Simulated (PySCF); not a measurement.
From a computed spectrum to the compound

A species of 7 atoms with charge 0 has these harmonic modes (PBE0, small Gaussian bases with core potentials, PySCF 2.14.0):

```tsv
cm⁻¹	km/mol	symmetry
87	0.0	a2
125	0.9	b1
269	33.0	a1
338	14.7	b2
355	11.0	a1
480	38.4	b1
558	15.9	a1
574	0.0	b2
796	69.1	b2
843	0.0	a2
889	37.0	a1
1150	16.8	b2
1337	607.6	a1
1879	105.6	b2
1905	533.0	a1
```

(1) Which species is it, and in which structure?

Answers

(1) Pb(ox) (singlet):
```xyz
7

Pb    0.0000    0.0000   -0.8322
O     1.3579    0.0000    0.8288
O    -1.3579    0.0000    0.8288
C     0.7831    0.0000    2.0290
C    -0.7831    0.0000    2.0290
O     1.3917    0.0000    3.0591
O    -1.3917    0.0000    3.0591
```
Ideal gas at 298.15 K and 1 bar: S = 351.2 J/(mol K), Cp = 93.7 J/(mol K), H − H(0 K) = 19.0 kJ/mol (rigid rotor, harmonic modes, spin degeneracy alone). 
 This is one of several that fit.

Run time: the PySCF run behind this (7 atoms in its input) needed 71 s of wall time on 2 threads of Arm Neoverse V1. The host was shared with other jobs.
